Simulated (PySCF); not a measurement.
An unknown shows these calculated signals:

¹H NMR (400 MHz, computed): δ 4.78 (s, 1H), 3.81 (s, 3H), 2.07 (s, 6H).

¹³C{¹H} NMR (computed): δ 110.1 (C), 85.2 (C), 51.6 (CH3), 5.8 (CH3).

- structure optimised with GFN2-xTB
- PBE0/pcSseg-1 with gauge-including orbitals
- program: PySCF 2.14.0 with density-fitted response routines
- single conformer, in vacuum, relativity neglected, fast rotation and ring inversion assumed for equivalent nuclei

Shifts are taken against calculated references (same method and geometry level): TMS for ¹H and ¹³C.

Q: Which of these does the molecule contain: a Si–H bond, a CF3 group, a carboxylic acid, a C≡C triple bond, a (CH3)2CH unit?

A: 
- A Si–H bond: yes (δH 4.78 (s)).
- A CF3 group: no.
- A carboxylic acid: no.
- A C≡C triple bond: yes (δC 110.1, 85.2).
- A (CH3)2CH unit: no.

The data belong to `CC#C[SiH](C#CC)OC`, C7H10OSi; they needn't prove each group on their own.

Carbon signals by region: 1 in the sp2 and nitrile region (100–160 ppm), 2 at 50–100 ppm, 1 below 50 ppm.

Shifts are as computed. Against solution values, carbons near 30 ppm lie about +3 ppm off and those near 130 ppm about +5 ppm. Of 1211 compounds with measured shifts, 218 miss one by over three times the rms of a fit or turn the order of signals round; such compounds aren't used in these exercises. Multiplicities follow the n + 1 count of equivalent neighbours, as no J values were calculated; m marks all less simple cases, F and P coupling included.

Time and hardware: the PBE0/pcSseg-1 NMR shielding run behind this (19 atoms in its input) needed 48 s (wall time) on one thread (processor not recorded).
